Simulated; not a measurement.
No III, 100 electrons, occupied as [Rn] 5f12 6d1 7s1 (not the ground configuration).

Method: Dirac Kohn-Sham, PBE, spin-unpolarised, spherical densities, finite nucleus; open shells fill j = l - 1/2 first; Fermi nuclear charge, rms radius 5.9 fm (estimated from 0.836 A^(1/3) + 0.57 fm); computed with a radial shooting solver on a logarithmic mesh with Libxc functionals.

Energy parts (hartree):
part                       energy
total                 -36758.3541
kinetic                48010.4091
electron-nucleus      -97599.8632
Hartree                13413.2269
exchange-correlation    -582.1269

Orbitals (lengths in bohr, moments of r in powers of bohr; r(90%) holds 90 % of the orbital's charge):
orbital,occ.,eigenvalue (hartree),<r^4>,r(90%)
1s1/2,2,-5493.853,1.109e-07,0.0218
2s1/2,2,-1069.538,0.00001418,0.0764
2p1/2,2,-1036.974,7.781e-06,0.0654
2p3/2,4,-798.6228,0.00001798,0.0810
3s1/2,2,-279.1934,0.0005041,0.186
3p1/2,2,-263.8499,0.0004171,0.178
3p3/2,4,-207.4706,0.0007649,0.207
3d3/2,4,-183.3588,0.0004708,0.184
3d5/2,6,-172.7011,0.0005551,0.191
4s1/2,2,-75.85465,0.009740,0.387
4p1/2,2,-68.63012,0.009624,0.387
4p3/2,4,-53.18842,0.01640,0.441
4d3/2,4,-41.81243,0.01622,0.442
4d5/2,6,-39.10393,0.01862,0.457
4f5/2,6,-24.11548,0.01688,0.448
4f7/2,8,-23.35410,0.01802,0.455
5s1/2,2,-18.30294,0.1553,0.769
5p1/2,2,-15.27033,0.1771,0.797
5p3/2,4,-11.19698,0.3057,0.913
5d3/2,4,-6.75729,0.4573,1.01
5d5/2,6,-6.15615,0.5349,1.05
5f5/2,6,-1.22811,2.545,1.53
5f7/2,6,-1.13400,2.930,1.58
6s1/2,2,-3.24447,3.543,1.68
6p1/2,2,-2.30581,5.435,1.88
6p3/2,4,-1.63321,11.28,2.26
6d3/2,1,-0.65113,57.26,3.41
6d5/2,0,-0.60721,71.10,3.60
7s1/2,1,-0.69288,137.0,4.22

The highest occupied level is 6d3/2 at -17.718 eV. Summed over all electrons, <r^2> = 60.25 bohr^2, which gives a Langevin (diamagnetic) susceptibility term of -47.7 x 10^-6 cm^3/mol. The density falls to 0.001 e/bohr^3 at r = 4.15 bohr.

Timing: the run behind this needed 0.27 s of wall time on one thread (processor not recorded).
